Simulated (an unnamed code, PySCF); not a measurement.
Reaction R1 + R2 + R3 → P1, each structure at its B3LYP-D3(BJ)/def2-SVP stationary point, reached from a drawn start (curvature not checked).
R1: BH5O6Si (SMILES OB(O)O[Si](O)(O)O), charge 0, multiplicity 1.
P1, BFH8O7Si (SMILES F.O.OB(O)O[Si](O)(O)O) (charge 0, multiplicity 1):
```xyz
18

O     -1.8194     0.4171     1.4173
Si    -0.4782     0.9376     0.6296
O     -0.7410     1.7540    -0.7532
O      0.4685     1.8769     1.6178
O      0.4340    -0.4591     0.3404
B      1.8085    -0.6775     0.4562
O      2.2736    -1.8235    -0.1064
O      2.6249     0.1962     1.0909
H     -2.1620    -0.4364     1.1116
H     -1.2247     1.2288    -1.4387
H      0.3845     2.8312     1.4981
H      3.2238    -1.9273     0.0272
H      2.1328     0.9518     1.4625
F     -1.5037    -1.8997    -0.2601
H     -0.6250    -1.5451    -0.0458
O     -1.8049    -0.1328    -2.3535
H     -1.1125    -0.4141    -2.9682
H     -1.8793    -0.8778    -1.7259
```
R2: HF (SMILES F), charge 0, multiplicity 1.
R3: H2O (SMILES O), charge 0, multiplicity 1.

P less R. No zero-point or thermal terms. One arrangement of each flexible species, with no search for the lowest. No counterpoise correction.

Correlated levels freeze the cores.

Run with the unnamed code (Gaussian basis) for Hartree–Fock, density functionals and correlated methods; PySCF for the D3/D4 terms. No computed number here is a measurement.

PBE/def2-TZVPP gives -0.882 eV for the reaction energy.

**Question.** Where do these levels fall relative to PBE: PBE-D3(BJ)/def2-TZVPP, r2SCAN/def2-TZVPP, B3LYP/def2-TZVPP, wB97M-V/def2-TZVPP, MP2/cc-pV(Q+d)Z, CCSD(T)/cc-pV(D+d)Z.

**Answer.** PBE-D3(BJ)/def2-TZVPP -0.127; r2SCAN/def2-TZVPP -0.025; B3LYP/def2-TZVPP 0.169; wB97M-V/def2-TZVPP 0.011; MP2/cc-pV(Q+d)Z 0.088; CCSD(T)/cc-pV(D+d)Z -0.289 eV. 3 of 6 lie above PBE; the widest gap is to CCSD(T)/cc-pV(D+d)Z, where the small basis, with no counterpoise correction, overbinds the hydrogen-bonded complex.

The unnamed code is a quantum-chemistry and plane-wave program.
